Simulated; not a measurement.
Results of a calculation; reference values are marked as such.
The actinium ion Ac81+, configuration [He] 2s2 2p4. Level of theory: scalar-relativistic Kohn-Sham, BLYP, spin-polarised, spherical densities, finite nucleus; open shells are filled with parallel spins first (spin-orbit coupling, left out, can overturn this in heavy ions); Fermi nuclear charge, rms radius 5.6697 fm (a radial shooting solver on a logarithmic mesh with Libxc functionals). Some entries of the table are withheld. Estimate them.

| orbital | occ. | eigenvalue (eV) | <1/r> (bohr^-1) |
|---|---|---|---|
| 1s up | 1 | -116212.0 | (1) |
| 1s down | 1 | -116171.4 | (2) |
| 2s up | 1 | (3) | 27.92 |
| 2s down | 1 | (4) | 27.89 |
| 2p up | 3 | -25092.19 | (5) |
| 2p down | 1 | -25014.91 | (6) |

Answer. 
(1) 1s up <1/r> (bohr^-1): 115.8
(2) 1s down <1/r> (bohr^-1): 115.8
(3) 2s up eigenvalue (eV): -28158.61
(4) 2s down eigenvalue (eV): -28090.61
(5) 2p up <1/r> (bohr^-1): 23.73
(6) 2p down <1/r> (bohr^-1): 23.70

Run time: the calculation behind this took 0.07 s of wall time on one thread (processor not recorded).
